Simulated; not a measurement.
System: CH₇BO, charge 0, singlet. CH7BO (SMILES B.CO).
B3LYP-D3(BJ)/def2-TZVP minimum from the program:
```xyz
10

B     -1.2872    -0.2885    -0.5938
H     -1.7011    -0.7670     0.4355
H     -1.5822     0.8629    -0.7708
H     -1.3699    -1.0029    -1.5579
C      0.7957     0.5117     0.8107
O      0.3677    -0.2128    -0.3630
H      0.3542     0.0717     1.7046
H      0.4315     1.5259     0.6812
H      1.8834     0.5008     0.8569
H      0.7048    -1.1169    -0.3403
```

Atomisation energy term by term, kcal/mol (programs: the program). Radicals and triplets start from unrestricted determinants; spin-orbit coupling is neglected. Correlated methods leave the cores frozen. Rows without X2C or -DK are non-relativistic. CBS(X,Y): correlation extrapolated as X^-3, Hartree-Fock from the larger set. A bracket is a step between two methods taken in the basis named. 'core' is core correlation in cc-pwCVTZ, 'X2C' scalar relativity in cc-pVTZ-DK, both at CCSD(T). Where a partner has so few electrons that a lower coupled-cluster level is exact, that level stands in.

```csv
term,basis,kcal/mol
Hartree-Fock,cc-pVQZ,610.30
CCSD correlation,"CBS(cc-pVTZ,cc-pVQZ)",193.33
(T),"CBS(cc-pVTZ,cc-pVQZ)",9.45
CCSDT(Q) - CCSD(T),cc-pVDZ,0.46
core correlation,cc-pwCVTZ,2.67
scalar relativity,"X2C, cc-pVTZ-DK",-0.57
sum: De,,815.6
```
